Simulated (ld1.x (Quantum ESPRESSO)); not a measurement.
# Building the ultrasoft potential for polonium (PBE, scalar-relativistic).

- Element: Po (Z = 84)
- Generator: ld1.x (Quantum ESPRESSO) 7.5
- Type: ultrasoft
- Functional: PBE
- Relativity: scalar-relativistic
- Frozen core: [Xe] 4f14 5d10
- Valence charge: 6
- Reference configuration: 6s1 6p5
- Partial waves: 6s (bound): rcut 1.25, rcutus 1.75 bohr; 6s channel at -0.15 Ry: rcut 1.25, rcutus 1.75 bohr; 6p (bound): rcut 1.35, rcutus 1.90 bohr; 6p channel at 2.05 Ry: rcut 1.35, rcutus 1.90 bohr; 6d channel at 0.4 Ry: rcut 1.85, rcutus 2.00 bohr; 6d channel at 2.75 Ry: rcut 1.85, rcutus 2.00 bohr
- Local potential: all-electron potential smoothed inside 1.45 bohr (lloc = -1)
- Core correction: a·sin(br)/r model core, default radius (core density twice the valence density)
- Augmentation charge: built from norm-conserving waves at rcut, not smoothed further

All-electron outer shells of the reference configuration (PBE, scalar-relativistic, ld1.x):

| shell | level (eV) | outermost node (bohr) | outermost maximum (bohr) |
| --- | --- | --- | --- |
| 5p | -107.88 | 0.47 | 0.83 |
| 5d | -34.80 | 0.50 | 0.99 |
| 6s | -17.89 | 0.96 | 1.77 |
| 6p | -6.26 | 1.10 | 2.27 |

(1) What does a ghost test show?

(2) Is the overlap operator S = 1 + Σ q|β⟩⟨β| positive definite (Bessel basis up to 400 Ry)?

(3) Tests: 6s2 6p4; 6s2 6p3; 6s2 6p2; 6s2 6p3.5; 6s2 6p1; 6s2 6p4.3; 6s2 6p0. Which has the largest error in its energy relative to the reference configuration, and how large is it?

Results:

(1) Ghost states, extra bound levels that the all-electron valence spectrum of the same l lacks: s at -129.3 eV, p at -25.5 eV (d not tested). A true bound ghost makes a file unfit for plane-wave use.

(2) No: its lowest eigenvalue is -1.241, in the d channel, so the generalised eigenproblem breaks down once the basis is large enough.

(3) 6s2 6p0, with -404 meV (all-electron minus pseudo) on +74.85 eV.

Its overlap operator is not positive definite in a basis up to 400 Ry (lowest eigenvalue d -1.24), so the file is unfit for use: the generalised eigenproblem breaks down once the basis is large enough, and its test numbers describe a broken file.

The calculation behind this took 2.1 s (wall time) on one thread (processor not recorded).
